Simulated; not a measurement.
Reactions of C3H8Sn (`C=[CH][SnH2][CH3]`).

Isolated molecules relaxed with PBE0-D4/def2-TZVP; ΔE leaves out vibrations. CCSD(T)/CBS is the MP2 limit (def2-TZVPP, def2-QZVPP) plus CCSD(T) − MP2 in def2-TZVPP, frozen cores. This one scheme is used for every species. Double bonds are as drawn, so ΔE can hold a change between cis and trans. Triplets are unrestricted, without spin–orbit coupling. def2 core potentials past Kr. For Br, In, Sn outer-core shells are correlated without core-valence functions, which leaves a few kJ/mol of doubt a bond. Scalar relativity is left out up to krypton. One conformer a species, not always the lowest.

Problem. Order these by ΔE at CCSD(T)/CBS, lowest first. (An estimate is asked.)
A. `C=[CH][SnH2][CH3]` + `[OH][InH2]` → `C[O][InH2]` + `C=[CH][SnH3]`
B. `C=[CH][SnH2][CH3]` + `O[Si](F)(F)F` → `C=CO[Si](F)(F)F` + `[CH3][SnH3]`
C. `C=[CH][SnH2][CH3]` + `F/C=C(\F)Cl` → `C=[CH][SnH2][F]` + `C/C(Cl)=C/F`
D. `C=[CH][SnH2][CH3]` + `C=C` → `C=[CH][SnH2][CH]=C` + CH₄
E. `C=[CH][SnH2][CH3]` → `C=[CH][SnH3]` + `[CH2]` (triplet)
F. `C=[CH][SnH2][CH3]` + `CCOC(O)F` → `CC[O][SnH2][CH3]` + `C=CC(O)F`
G. `C=[CH][SnH2][CH3]` + HBr → `C=[CH][SnH2][Br]` + CH₄
H. `C=[CH][SnH2][CH3]` + H–F → `[CH3][SnH2][F]` + `C=C`

Solution. C (-151.5 kJ/mol), G (-135.5 kJ/mol), H (-75.4 kJ/mol), F (-43.2 kJ/mol), D (-4.6 kJ/mol), B (+60.3 kJ/mol), A (+94.2 kJ/mol), E (+468.0 kJ/mol).

Largest T1 diagnostic: 0.017, for `[OH][InH2]`.

Wall-clock times of runs on species here (2 to 15 atoms): PBE0-D4/def2-TZVPP single point (21 runs), 0.15 to 16 s each on 2 to 4 threads, plus one NVIDIA H100 GPU for 2 of the runs; PBE0-D4/def2-TZVP vibrational analysis (15 runs), 1.2 s to 2.6 min each on 2 to 4 threads. They ran on various AMD EPYC, Arm Neoverse and Intel Xeon processors (where recorded). Some hosts and some GPUs were shared with other jobs. The program was a development build.
